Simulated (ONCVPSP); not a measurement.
# Plane-wave convergence, ONCV potential for Fr

```json
{
 "Element": "Fr",
 "Generator": "ONCVPSP 4.0.1",
 "Type": "optimised norm-conserving Vanderbilt (ONCV)",
 "Functional": "PBE",
 "Relativity": "scalar-relativistic",
 "Frozen core": "[Xe] 4f14 5d10",
 "Valence charge": "9",
 "Reference configuration": "6s2 6p6 6d1",
 "Partial waves": "6s: rc 2.95 bohr, ncon 4, nbas 8, qcut 4.8 1/bohr, 2 projectors, debl 0.6 Ha; 6p: rc 2.10 bohr, ncon 4, nbas 9, qcut 3.8 1/bohr, 1 projector; 6d: rc 4.00 bohr, ncon 5, nbas 9, qcut 2.7 1/bohr, 2 projectors, debl 2.1 Ha",
 "Local potential": "polynomial inside 1.75 bohr (lpopt 5, dvloc0 0 Ha)",
 "Core correction": "Teter function, fcfact 1.75, rcfact 1.6"
}
```

In the s channel the program set the typed energies aside and used -1.068, 0.250 Ha.

Task: For each optimised wave give the share of its norm inside rc, the residual kinetic energy above qcut (Ha) and the cutoffs (Ha) for errors of 10, 1, 0.1 and 0.01 mHa per electron.

Result:

```
         wave  norm inside rc  residual KE  10 mHa  1 mHa  0.1 mHa  0.01 mHa
           6s           0.965      4.5e-08     4.5    6.5      8.1       9.2
s projector 2           0.105      2.0e-07     3.6    6.4      8.2       9.6
           6p           0.471      2.1e-03     4.8   11.4     54.5      63.9
           6d           0.218      1.3e-05     1.3    2.2      3.1       4.1
d projector 2           0.183      4.3e-03     3.5    4.1      8.1      21.7
```

The occupied waves need 11 Ha and 54 Ha for 1 and 0.1 mHa. Note: no bound ghost flagged; GHOST(+) flagged for s at 14.8 eV. 1 of 4 tests not solved or not reliable.

Time and hardware: the ONCVPSP run behind this took 4.8 s of wall time on one thread (processor not recorded).
